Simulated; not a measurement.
Reactions of C$_{2}$H$_{4}$SSi, SMILES `C#CS[SiH3]`.

Calculated with an electronic-structure code (gas phase, PBE0-D4/def2-TZVP geometries, no zero-point term in ΔE). CCSD(T)/CBS is the MP2 limit (def2-TZVPP, def2-QZVPP) plus CCSD(T) − MP2 in def2-TZVPP, frozen cores. This one scheme is used for every species. For Ge outer-core shells are correlated without core-valence functions, which leaves a few kJ/mol of doubt a bond. Scalar relativity is left out up to krypton. One conformer a species, not always the lowest.

Question: Order these by ΔE at CCSD(T)/CBS, lowest first. (An estimate is asked.)
A. `C#CS[SiH3]` + `OC1=CC1` → `[SiH3]OC1=CC1` + `C#CS`
B. `C#CS[SiH3]` + `NC(N)(F)F` → `NC(F)(F)N[SiH3]` + `C#CS`
C. `C#CS[SiH3]` + `[CH3][AlH][OH]` → `[CH3][AlH][O][SiH3]` + `C#CS`
D. `C#CS[SiH3]` + `[OH][Ge][O][SiH3]` → `[SiH3][O][Ge][O][SiH3]` + `C#CS`
E. `C#CS[SiH3]` + `C=C=CCl` → `C=C=C([SiH3])Cl` + `C#CS`
F. `C#CS[SiH3]` + `CC(O)F` → `C#COC(C)F` + `[SiH3]S`
G. `C#CS[SiH3]` + H–F → `C#CF` + `[SiH3]S`

Answer: C (-47.7 kJ/mol), D (-38.3 kJ/mol), A (-23.1 kJ/mol), B (+15.0 kJ/mol), E (+46.1 kJ/mol), F (+70.1 kJ/mol), G (+108.7 kJ/mol).

Largest T1 diagnostic: 0.015, for `[OH][Ge][O][SiH3]`.

Wall times of runs on species here: CCSD(T)/def2-TZVPP single point (17 runs), 0.25 s to 7.5 min each. They ran on 2 to 4 threads of various AMD EPYC, Arm Neoverse and Intel Xeon processors (where recorded), plus one NVIDIA H100 GPU for one of the runs. Some shared hosts and GPUs; development build.
